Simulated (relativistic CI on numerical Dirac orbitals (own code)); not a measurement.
## One change at a time: Es⁷²⁺

Base calculation: Dirac-Coulomb-Breit CI, KLI orbitals optimised for each configuration, model QED (radiative potential, 1s self-energy scaled to tabulated hydrogen-like ionisation energies), unscaled Slater integrals.

Configuration list (outside the closed core [Ne]): 3s²3p⁶3d⁹, 3s²3p⁵3d¹⁰, 3s3p⁶3d¹⁰, 3s²3p⁶3d⁸4s, 3s²3p⁶3d⁸4p, 3s²3p⁴3d¹⁰4s, 3s²3p⁶3d⁸4d, 3s²3p⁵3d⁹4s, 3s²3p⁶3d⁸4f, 3s²3p⁴3d¹⁰4p, 3s²3p⁴3d¹⁰4d, 3s²3p⁶3d⁷4s², 3s²3p⁵3d⁹4p, 3s3p⁵3d¹⁰4s, 3s²3p⁶3d⁷4s4p, 3s²3p⁵3d⁹4d, 3s3p⁵3d¹⁰4p, 3s²3p⁶3d⁸5s, 3s²3p⁶3d⁷4s4d, 3s²3p⁵3d⁹4f, 3s²3p⁶3d⁷4p², 3s3p⁶3d⁹4s, 3s²3p⁵3d⁸4s², 3s3p⁵3d¹⁰4d, 3s²3p⁶3d⁸5p, 3s²3p⁶3d⁷4p4d, 3s²3p⁶3d⁸5d, 3p⁶3d¹⁰4s, 3s²3p⁵3d⁸4s4p, 3s3p⁶3d⁹4p, 3s²3p⁶3d⁸5f, 3s²3p⁶3d⁸5g, 3s²3p⁶3d⁷4d², 3p⁶3d¹⁰4p, 3s²3p⁵3d⁸4s4d, 3s²3p⁵3d⁸4p². Levels of other configurations are missing.

Variants: (1) valence Slater integrals scaled by 0.9; (2) configuration mixing switched off. Shifts of the energy above 3s²3p⁶3d⁹ ²D5/2, in eV, for the lowest level and the first level of each name with at least 55 % of one term (blank where a level changes its place among those of its configuration and J or its character, or is not in the variant):

```csv
Level,Base,Δ(1),Δ(2)
3s²3p⁶3d⁹ ²D5/2,0.00,0.00,0.00
3s²3p⁶3d⁹ ²D3/2,267.98,-0.03,-0.14
3s²3p⁵3d¹⁰ ²P°3/2,840.24,-0.01,+0.10
3s²3p⁵3d¹⁰ ²P°1/2,2213.57,+0.22,+0.63
3s3p⁶3d¹⁰ ²S1/2,2604.70,+0.27,+1.18
3s²3p⁶3d⁸4s ⁴F9/2,3212.95,+0.93,-0.76
3s²3p⁶3d⁸4s ²F7/2,3217.71,+0.47,-0.64
3s²3p⁶3d⁸4s ²S1/2,3259.90,-3.09,+1.41
3s²3p⁶3d⁸4p ²P°1/2,3422.06,-2.83,+1.51
3s²3p⁶3d⁸4s ⁴F7/2,3480.61,+1.20,-0.93
3s²3p⁶3d⁸4s ⁴F5/2,3482.06,+1.11,-0.82
3s²3p⁶3d⁸4s ²G9/2,3500.87,-1.06,-0.87
3s²3p⁶3d⁸4s ²G7/2,3502.27,-1.13,-0.74
3s²3p⁶3d⁸4s ²P1/2,3506.74,-1.10,-0.33
```

At this charge energies of transitions that change n are usually good to better than 1 %, and those within a shell (Δn = 0) to a few per cent.

Ionisation energy from the two ground configurations alone: base 9137.25 eV. The NIST ASD value (theoretical) is 9140 eV.

LS names give the leading component of a level, which can be under half, so a name can repeat, a term be missing and a line seem to break the LS rules.

Timing: 3 timed runs behind this needed 5.8 to 6.3 s of wall time each, on one thread (processor not recorded).
